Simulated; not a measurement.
Consider the hydrogenolysis of a B–Si bond: `C[SiH](Cl)B[SiH3]` + H₂ → `B[SiH](C)Cl` + SiH₄.

Gas-phase electronic energies from the program, PBE0-D4/def2-TZVP geometries. CCSD(T)/CBS adds triple-zeta CCSD(T) − MP2 to the extrapolated MP2 energy (def2 sets, frozen cores). This one scheme is used for every species. Functionals use def2-TZVPP. B3LYP here is the variant with VWN-RPA as its local correlation; programs differ in this. One conformer a species, not always the lowest.

| level | ΔE (kcal/mol) | difference from CCSD(T)/CBS |
| --- | --- | --- |
| PBE-D4 | -3.4 | 2.8 |
| B97M-V | -5.5 | 0.7 |
| B3LYP-D4 | -6.6 | -0.4 |
| CAM-B3LYP-D4 | -8.0 | -1.8 |
| PBE | -5.2 | 1.0 |
| revPBE | -5.9 | 0.3 |
| B3LYP | -9.3 | -3.1 |
| r2SCANh | -6.0 | 0.2 |
| BHLYP | -10.8 | -4.6 |
| CAM-B3LYP | -9.7 | -3.5 |
| LC-ωPBE | -7.2 | -1.0 |
| MP2/def2-SVP | -8.3 | -2.1 |
| CCSD/def2-SVP | -9.1 | -2.9 |
| MP2/def2-TZVPP | -7.2 | -1.0 |
| HF/CBS(def2) | -14.2 | -8.0 |
| CCSD/CBS(def2) | -7.4 | -1.2 |
| CCSD(T)/CBS | -6.2 | 0 |

Largest T1 diagnostic among the species: 0.012.

From r2SCAN to r2SCAN0 (25 % exact exchange), in def2-TZVPP and without D4, ΔE moves by −1.1 kcal/mol. At CCSD(T), def2-SVP lies −2.0 kcal/mol from the extrapolated value and def2-TZVPP −0.8 kcal/mol.

CCSD(T)/CBS has its own doubt, a few kJ/mol and more with outer-core shells, so smaller differences from it don't rank the levels.

Wall times of runs on species here (2 to 13 atoms): CCSD(T)/def2-SVP single point (4 runs), 0.1 to 7 s each; CAM-B3LYP-D4/def2-TZVPP single point (4 runs), 0.1 to 6 s each; B97M-V/def2-TZVPP single point (4 runs), 0.15 to 14 s each; PBE0-D4/def2-TZVP vibrational analysis (4 runs), 0.15 s to 4 min each. They ran on 2 to 4 threads of Arm Neoverse V1 or Arm Neoverse V2 (where recorded). Some hosts were shared with other jobs. The program was a development build.
